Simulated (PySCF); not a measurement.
A GIAO shielding run with PySCF (density fitting, non-relativistic, gas phase) on `[Br][Ga]1[CH2]CC[CH2]1`, C4H8BrGa:

```
{"job": {"kind": "nmr", "xc": "PBE", "basis": "pcSseg-1", "pop": false}, "charge": 0, "multiplicity": 1}
Br     1.437765     2.555962     2.587241
Ga     0.597926     1.060350     1.067068
C     -0.745044     1.279126    -0.363619
C     -1.008230    -0.198793    -0.688723
C      0.275900    -1.048511    -0.578633
C      0.978868    -0.855537     0.773659
H     -1.648062     1.842941    -0.091565
H     -0.277727     1.802552    -1.216544
H     -1.752811    -0.599976     0.022696
H     -1.448865    -0.323414    -1.692115
H      0.035141    -2.108708    -0.764910
H      0.962998    -0.746542    -1.390025
H      0.494310    -1.446810     1.570450
H      2.042040    -1.134058     0.764123
```

Hardware: 1 thread of an Arm Neoverse V2, shared host. The job also computes ring-centre shieldings.

**Question.** How large is the calculation?

**Answer.** 98 electrons, 190 basis functions and 1135 auxiliary functions.

**Question.** How long does it take?

**Answer.** 32 s of wall time, with 13 SCF cycles. Times on a shared host scatter by some tens of per cent.

**Question.** And these other runs on the same molecule and hardware: GIAO shielding at PBE0/pcSseg-1; spin–spin coupling at B3LYP/pcJ-1 (pcSseg-1 on Br, pcSseg-1 on Ga)?

**Answer.** PBE0/pcSseg-1: 190 functions, 26 s; B3LYP/pcJ-1 (pcSseg-1 on Br, pcSseg-1 on Ga): 270 functions, 75 s.
